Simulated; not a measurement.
Values are calculated unless marked as measured or tabulated.
Kr4+, configuration [Ar] 3d10 4s2 4p1.5 5p0.5 (fractional occupations, a model configuration).

Code: a radial shooting solver on a logarithmic mesh with Libxc functionals. Model: Dirac Kohn-Sham, exchange-only LDA, spin-unpolarised, spherical densities, point nucleus; open shells are shared between the two j in proportion to 2j + 1.

Energy parts (eV):
total: -75612.812
kinetic: 77691.324
electron-nucleus: -181047.150
Hartree: 30140.693
exchange: -2397.679

Orbitals (lengths in bohr, moments of r in powers of bohr; r(max) is where P^2 peaks; r(90%) holds 90 % of the orbital's charge):
orbital      occ.  eigenvalue (eV)   r(max)   <1/r>  r(90%)
1s1/2           2        -14190.16  0.02711   36.72  0.0743
2s1/2           2        -1920.026   0.1546   8.216   0.284
2p1/2           2        -1742.455   0.1211   8.193   0.258
2p3/2           4        -1688.715   0.1245   7.908   0.263
3s1/2           2        -321.4325   0.4675   2.713   0.790
3p1/2           2        -258.6661   0.4572   2.602   0.813
3p3/2           4        -250.7159   0.4661   2.533   0.829
3d3/2           4        -140.7811   0.4078   2.292   0.900
3d5/2           6        -139.4647   0.4105   2.275   0.906
4s1/2           2         -74.5286    1.275  0.9484    2.06
4p1/2         0.5         -58.5951    1.389  0.8487    2.30
4p3/2           1         -57.5617    1.412  0.8336    2.33
4d3/2           0         -34.5139    1.795  0.6298    3.10
4d5/2           0         -34.3961    1.803  0.6273    3.11
5s1/2           0         -29.6646    2.945  0.4335    4.35
5p1/2    0.166667         -24.7960    3.307  0.3892    4.86
5p3/2    0.333333         -24.5247    3.346  0.3847    4.91
4f5/2           0         -18.0731    2.880  0.3531    4.92
4f7/2           0         -18.0715    2.881  0.3530    4.92
6p1/2           0         -13.5731    6.115  0.2298    8.33
6p3/2           0         -13.4554    6.169  0.2276    8.40

The highest occupied level is 5p3/2 at -24.525 eV. The configuration is held as typed, so some empty levels lie below it. The density falls to 0.001 e/bohr^3 at r = 3.85 bohr. Summed over all electrons, <r^2> = 22.23 bohr^2, which gives a Langevin (diamagnetic) susceptibility term of -17.6 x 10^-6 cm^3/mol.

Time and hardware: the calculation behind this took 0.2 s on one thread (processor not recorded).
